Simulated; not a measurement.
Input (r2SCAN0/def2-TZVPD):

Input:
```yaml
crystal:
  periodic: [false, false, false]
  atoms:
    - {symbol: Cl, position_ang: [-0.00000000, -0.00000000, -1.35530721]}
    - {symbol: Cl, position_ang: [0.00000000, 0.00000000, 1.35530721]}
basis:
  gaussian:
    orbitals: def2-TZVPD
hamiltonian:
  xc: {name: r2SCAN0}
total_charge: -1
magnetization: {spin_polarized: true, initial_magnetization: 1}
output: {forces: true}
```

End of the output:

```
integrals: 0.02 GiB planned
616 factors; their error is unknown
mean field: 0.34 GiB planned
mean field evaluation 1: about -25045.1877 eV, gradient 1.1e1 eV
mean field evaluation 2: about -25045.3784 eV, gradient 1.0e1 eV
mean field evaluation 4: about -25045.7829 eV, gradient 5.1e-1 eV
mean field evaluation 8: about -25045.8422 eV, gradient 2.4e-3 eV
mean field evaluation 16: about -25045.6575 eV, gradient 1.9e0 eV
mean field -25045.84222972 eV, -920.4177252605 hartree, gradient 1.8e-5 eV, S^2 0.757497; 1 other end points of the search recorded, 0 dependent functions left out
the calculation of the forces begins
reference -25045.84225852 eV, -920.4177263190 hartree; 18, 17 occupied and 74, 75 virtual orbitals, 616 factors
Total energy: -25045.84225852 eV, -920.4177263190 hartree
Atom 0 at    -0.000000    -0.000000    -1.355307 Å, force     0.000000     0.000000     0.271778 eV/Å
Atom 1 at     0.000000     0.000000     1.355307 Å, force    -0.000000    -0.000000    -0.271778 eV/Å
Dipole moment:     0.000000    -0.000000    -0.000000 e Å
```
